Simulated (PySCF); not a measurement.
Bonds: Cu1-N2 1.935 Å, Cu1-C10 1.908 Å, N2-C3 1.360 Å, N2-N6 1.296 Å, C3-C4 1.374 Å, C4-N5 1.352 Å, N5-N6 1.318 Å. C3 carries H7; C4 carries H8; N5 carries H9; C10 carries H11, H12, H13.

Computed data (PySCF): shieldings: GIAO B3LYP/pcSseg-1 (pcSseg-2 on Cu), geometry: PBE0-D3(BJ)/def2-SVP. Relativity neglected, gas phase, one computed conformer, rapidly exchanging positions averaged.

Scale: TMS for $^{13}$C and $^{1}$H; $^{15}$N against NH3 (reference shieldings calculated alike).

```json
{"atoms": "N5", "nucleus": "$^{15}$N", "count": "1", "δ (ppm)": "248.9"}
{"atoms": "N6", "nucleus": "$^{15}$N", "count": "1", "δ (ppm)": "?"}
{"atoms": "H7", "nucleus": "$^{1}$H", "count": "1", "δ (ppm)": "7.85"}
{"atoms": "H11/H12/H13", "nucleus": "$^{1}$H", "count": "3", "δ (ppm)": "-0.85"}
{"atoms": "C4", "nucleus": "$^{13}$C", "count": "1", "δ (ppm)": "?"}
{"atoms": "H9", "nucleus": "$^{1}$H", "count": "1", "δ (ppm)": "10.46"}
{"atoms": "H8", "nucleus": "$^{1}$H", "count": "1", "δ (ppm)": "7.56"}
{"atoms": "N2", "nucleus": "$^{15}$N", "count": "1", "δ (ppm)": "344.3"}
{"atoms": "C3", "nucleus": "$^{13}$C", "count": "1", "δ (ppm)": "?"}
{"atoms": "C10", "nucleus": "$^{13}$C", "count": "1", "δ (ppm)": "-22.2"}
```

Complete the table.

## Answers


- C3: 137.8 ppm, carbon bonded to C, N, H
- C4: 126.0 ppm, carbon bonded to C, N, H
- N6: 403.7 ppm, nitrogen bonded to 2 N

OH and NH positions are those of a molecule without intermolecular hydrogen bonds; in solution they move with solvent, concentration and temperature, and exchange usually removes their couplings. Shifts are as computed, not scaled to solution data. Of 1211 compounds with measured shifts, 218 miss one by over three times the rms of a fit or turn the order of signals round; such compounds aren't used in these exercises. Experimental scales use liquid or dissolved standards, which lie at an offset from isolated NH3 (liquid NH3: subtract about 20 ppm). Unscaled 15N shifts of sp2 nitrogen come out 20 to 40 ppm too high even then.

Cost: the B3LYP/pcSseg-1 Cu:pcSseg-2 NMR shielding run behind this (13 atoms in its input) took 31 s on one thread of Intel Xeon Platinum 8488C, with a peak memory of 1 GiB. The host was shared with other jobs, which can slow a run.
